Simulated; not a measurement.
Reactions of C3H4F4 (`FCC(F)C(F)F`).

Program: an electronic-structure code. Geometries: PBE0-D4/def2-TZVP. ΔE: electronic, gas phase. CCSD(T)/CBS is the MP2 limit (def2-TZVPP, def2-QZVPP) plus CCSD(T) − MP2 in def2-TZVPP, frozen cores. This one scheme is used for every species. Each species was taken in one conformer, which may not be the lowest.

| reaction | CCSD(T)/CBS(def2) (kJ/mol) |
| --- | --- |
| `FCC(F)C(F)F` → `F[C]F` + `FCCF` | 251 |
| `FCC(F)C(F)F` + `CCF` → `C[C@H](F)[C@H](F)C(F)F` + `CF` | -2 |
| `FCC(F)C(F)F` + `OC(F)(F)F` → `FC(F)C(F)COC(F)(F)F` + H–F | ? |
| `FCC(F)C(F)F` → `FCC(F)(F)CF` | -7 |
| `FCC(F)C(F)F` → `FCCC(F)(F)F` | -66 |
| `FCC(F)C(F)F` + `OC(F)CF` → `FCOC(F)CF` + `FCC(F)F` | 22 |
| `FCC(F)C(F)F` → `CC(F)C(F)(F)F` | -68 |
| `FCC(F)C(F)F` → `FC(F)CC(F)F` | ? |
| `FCC(F)C(F)F` + H₂O → `OC(CF)C(F)F` + H–F | -11 |
| `FCC(F)C(F)F` + `OC(F)F` → `FC[C@@H](F)[C@@H](F)OC(F)F` + H–F | ? |

Problem. Fill in the missing values. (An estimate is asked.)

Solution. The calculation gave: `FCC(F)C(F)F` + `OC(F)(F)F` → `FC(F)C(F)COC(F)(F)F` + H–F: -10.9 kJ/mol; `FCC(F)C(F)F` → `FC(F)CC(F)F`: -49.5 kJ/mol; `FCC(F)C(F)F` + `OC(F)F` → `FC[C@@H](F)[C@@H](F)OC(F)F` + H–F: +1.1 kJ/mol.

Largest T1 diagnostic: 0.017, for `F[C]F`.

Wall times of runs on species here: PBE0-D4/def2-TZVP vibrational analysis (20 runs), 0.8 s to 3.8 min each. They ran on 2 to 8 threads of various AMD EPYC, Arm Neoverse and Intel Xeon processors (where recorded), plus one NVIDIA H100 GPU for 3 of the runs. Some shared hosts and GPUs; development build.
